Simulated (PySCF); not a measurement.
Compound: 3-fluoropyridine, C₅H₄FN.
SMILES: `Fc1cccnc1`

Theory: PBE0/pcSseg-1 in PySCF (dipole) on a GFN2-xTB geometry, gas phase.

Take the most abundant isotopes and a rigid rotor. 

Task: What are A, B and C (cm⁻¹)?

Result: Ia = 85.46, Ib = 190.79, Ic = 276.26 u·Å²; 505379 MHz·u·Å²/I gives 5913, 2649 and 1829 MHz, that is A = 0.19725, B = 0.08836, C = 0.06102 cm⁻¹.

Task: What kind of rotor is it?

Result: An asymmetric top; Ray's κ = -0.599.

Task: What does the inertial defect say?

Result: Planar: Δ = Ic − Ia − Ib = 0.00 u·Å². For a rigid frame Δ = −2 Σ m c², so it vanishes when all atoms lie in the ab plane; here none is more than 0.01 Å from it.

Task: Give the coordinates in the principal-axis frame, origin at the centre of mass.

Result: The sense of each axis is arbitrary; atoms in the order of the calculation.
| atom | mass (u) | a (Å) | b (Å) | c (Å) |
| --- | --- | --- | --- | --- |
| F1 | 18.998 | 2.201 | -0.025 | 0.000 |
| C2 | 12.000 | 0.856 | 0.011 | 0.000 |
| C3 | 12.000 | 0.199 | 1.230 | 0.000 |
| C4 | 12.000 | -1.186 | 1.205 | -0.001 |
| C5 | 12.000 | -1.828 | -0.026 | 0.000 |
| N6 | 14.003 | -1.186 | -1.182 | 0.000 |
| C7 | 12.000 | 0.133 | -1.173 | -0.001 |
| H8 | 1.008 | 0.758 | 2.153 | 0.002 |
| H9 | 1.008 | -1.753 | 2.123 | -0.001 |
| H10 | 1.008 | -2.907 | -0.094 | 0.003 |
| H11 | 1.008 | 0.632 | -2.133 | -0.001 |

Task: List the rotational levels J(Ka,Kc) to J = 4 (K).

Result: Above 0(0,0), as E/k:
J = 1: 1(0,1) 0.215, 1(1,1) 0.372, 1(1,0) 0.411
J = 2: 2(0,2) 0.638, 2(1,2) 0.762, 2(1,1) 0.880, 2(2,1) 1.350, 2(2,0) 1.357
J = 3: 3(0,3) 1.258, 3(1,3) 1.344, 3(1,2) 1.579, 3(2,2) 1.995, 3(2,1) 2.026, 3(3,1) 2.880, 3(3,0) 2.881
J = 4: 4(0,4) 2.061, 4(1,4) 2.114, 4(1,3) 2.502, 4(2,3) 2.849, 4(2,2) 2.938, 4(3,2) 3.751, 4(3,1) 3.756, 4(4,1) 4.976, 4(4,0) 4.976
The levels of one J sum to (2J + 1)J(J + 1)(A + B + C)/3.

Task: Predict some low-J microwave lines.

Result: The dipole components are |μa| = 0.40 D, |μb| = 2.01 D, |μc| = 0.00 D; the mirror of this Cs structure is the ab plane, so μc vanishes by symmetry and there are no c-type lines. Intensities carry the squares of the components, which stand as 0.04 : 1.00 (a : b). Some lines, for components of 0.1 D or more:

```json
{"type": "a", "branch": "Q", "J(Ka,Kc)": "5(3,2) ← 5(3,3)", "MHz": "381", "lower level (cm⁻¹)": "3.365"}
{"type": "a", "branch": "Q", "J(Ka,Kc)": "3(1,2) ← 3(1,3)", "MHz": "4902", "lower level (cm⁻¹)": "0.934"}
{"type": "a", "branch": "R", "J(Ka,Kc)": "2(0,2) ← 1(0,1)", "MHz": "8821", "lower level (cm⁻¹)": "0.149"}
{"type": "b", "branch": "Q", "J(Ka,Kc)": "4(2,2) ← 4(1,3)", "MHz": "9066", "lower level (cm⁻¹)": "1.739"}
{"type": "b", "branch": "Q", "J(Ka,Kc)": "5(2,3) ← 5(1,4)", "MHz": "9478", "lower level (cm⁻¹)": "2.530"}
{"type": "b", "branch": "R", "J(Ka,Kc)": "3(0,3) ← 2(1,2)", "MHz": "10333", "lower level (cm⁻¹)": "0.530"}
{"type": "b", "branch": "R", "J(Ka,Kc)": "2(1,2) ← 1(0,1)", "MHz": "11402", "lower level (cm⁻¹)": "0.149"}
{"type": "b", "branch": "Q", "J(Ka,Kc)": "5(1,4) ← 5(0,5)", "MHz": "12520", "lower level (cm⁻¹)": "2.112"}
{"type": "a", "branch": "R", "J(Ka,Kc)": "3(0,3) ← 2(0,2)", "MHz": "12914", "lower level (cm⁻¹)": "0.444"}
{"type": "a", "branch": "R", "J(Ka,Kc)": "3(2,2) ← 2(2,1)", "MHz": "13435", "lower level (cm⁻¹)": "0.938"}
{"type": "b", "branch": "Q", "J(Ka,Kc)": "5(2,4) ← 5(1,5)", "MHz": "17540", "lower level (cm⁻¹)": "2.132"}
{"type": "a", "branch": "R", "J(Ka,Kc)": "4(2,3) ← 3(2,2)", "MHz": "17806", "lower level (cm⁻¹)": "1.387"}
{"type": "b", "branch": "Q", "J(Ka,Kc)": "3(3,0) ← 3(2,1)", "MHz": "17809", "lower level (cm⁻¹)": "1.408"}
{"type": "b", "branch": "R", "J(Ka,Kc)": "5(0,5) ← 4(1,4)", "MHz": "19267", "lower level (cm⁻¹)": "1.469"}
{"type": "b", "branch": "R", "J(Ka,Kc)": "2(2,1) ← 1(1,0)", "MHz": "19570", "lower level (cm⁻¹)": "0.286"}
{"type": "a", "branch": "R", "J(Ka,Kc)": "5(1,5) ← 4(1,4)", "MHz": "19877", "lower level (cm⁻¹)": "1.469"}
{"type": "a", "branch": "R", "J(Ka,Kc)": "5(2,4) ← 4(2,3)", "MHz": "22090", "lower level (cm⁻¹)": "1.980"}
{"type": "a", "branch": "R", "J(Ka,Kc)": "5(3,3) ← 4(3,2)", "MHz": "22728", "lower level (cm⁻¹)": "2.607"}
{"type": "b", "branch": "R", "J(Ka,Kc)": "3(2,2) ← 2(1,1)", "MHz": "23229", "lower level (cm⁻¹)": "0.612"}
{"type": "b", "branch": "Q", "J(Ka,Kc)": "4(4,1) ← 4(3,2)", "MHz": "25514", "lower level (cm⁻¹)": "2.607"}
{"type": "b", "branch": "R", "J(Ka,Kc)": "3(2,1) ← 2(1,2)", "MHz": "26343", "lower level (cm⁻¹)": "0.530"}
{"type": "b", "branch": "R", "J(Ka,Kc)": "5(2,4) ← 4(1,3)", "MHz": "29321", "lower level (cm⁻¹)": "1.739"}
{"type": "b", "branch": "R", "J(Ka,Kc)": "3(3,0) ← 2(2,1)", "MHz": "31900", "lower level (cm⁻¹)": "0.938"}
{"type": "b", "branch": "R", "J(Ka,Kc)": "4(2,2) ← 3(1,3)", "MHz": "33202", "lower level (cm⁻¹)": "0.934"}
{"type": "b", "branch": "R", "J(Ka,Kc)": "5(2,3) ← 4(1,4)", "MHz": "41265", "lower level (cm⁻¹)": "1.469"}
{"type": "b", "branch": "R", "J(Ka,Kc)": "5(4,1) ← 4(3,2)", "MHz": "48217", "lower level (cm⁻¹)": "2.607"}
```

Task: Estimate the classical rotational partition function at 10 K, 25 K and 50 K.

Result: Point group Cs, symmetry number σ = 1; q = (√π/σ)·√((kT/h)³/(ABC)), k/h = 20836.6 MHz/K: 996 at 10 K, 3940 at 25 K, 11100 at 50 K.

Not checked by GFN2-xTB frequencies. No vibrational averaging or centrifugal distortion is included, and the geometry carries the error of its method. Quadrupole hyperfine structure (14N) is left out.

The PBE0/pcSseg-1 NMR shielding run behind this (11 atoms in its input) took 16 s of wall time on one thread (processor not recorded).
